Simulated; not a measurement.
The numbers below are computed, except where a source is named.
The californium ion Cf+, 97 electrons, occupied as [Rn] 5f10 7s1. Code: a radial shooting solver on a logarithmic mesh with Libxc functionals. Model: Dirac Kohn-Sham, PBE, spin-unpolarised, spherical densities, finite nucleus; open shells fill j = l - 1/2 first; Fermi nuclear charge, rms radius 5.84 fm (estimated from 0.836 A^(1/3) + 0.57 fm).

Normalised radial functions P(r) = r R(r) (large component), r in bohr:

r            7s1/2    6d5/2
0.0008282   0.0238   0.0000
0.001131    0.0285   0.0000
0.001558    0.0337   0.0000
0.002146    0.0390   0.0000
0.002955    0.0435   0.0001
0.004069    0.0460   0.0002
0.005559    0.0447   0.0006
0.007656    0.0370   0.0013
0.01054     0.0206   0.0031
0.01452    -0.0055   0.0069
0.01984    -0.0367   0.0144
0.02732    -0.0630   0.0288
0.03762    -0.0637   0.0526
0.0518     -0.0213   0.0841
0.07134     0.0526   0.1100
0.09746     0.0952   0.1010
0.1342      0.0361   0.0268
0.1848     -0.0936  -0.0939
0.2545     -0.1143  -0.1556
0.3477      0.0542  -0.0549
0.4789      0.1860   0.1542
0.6595      0.0185   0.2379
0.9082     -0.2532   0.0546
1.251      -0.2277  -0.2679
1.709       0.1160  -0.5131
2.353       0.4892  -0.5952
3.24        0.6095  -0.5237
4.463       0.4517  -0.3596
6.097       0.2093  -0.1844
8.396       0.0520  -0.0595
11.56       0.0058  -0.0103

7s1/2: eigenvalue -9.334 eV, 6 radial nodes at r = 0.0137, 0.0572, 0.147, 0.321, 0.673, 1.56 bohr, <r> = 3.59 bohr, 90 % of the charge inside 5.22 bohr. 6d5/2 (empty): eigenvalue -6.229 eV, 3 radial nodes at r = 0.145, 0.380, 0.962 bohr, <r> = 3.14 bohr, 90 % of the charge inside 4.97 bohr.

Run time: the run behind this needed 0.27 s of wall time on one thread (processor not recorded).
